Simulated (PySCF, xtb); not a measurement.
B(H)3(SH2) (BH₅S), SMILES B.S (of its parts, which are bonded in the computed structure), neutral, multiplicity 1.

GFN2-xTB (xtb) at its own geometry gives an orbital gap of 4.44 eV and a dipole moment of 3.86 D.

Geometry: PBE0-D3(BJ)/def2-TZVP.

Problem. What does PBE0/def2-TZVPD (PySCF) give? (An estimate is asked for; the answer gives what the named calculation found.)

Solution. gap 7.76 eV (levels -8.37 and -0.61 eV), dipole 3.79 D.
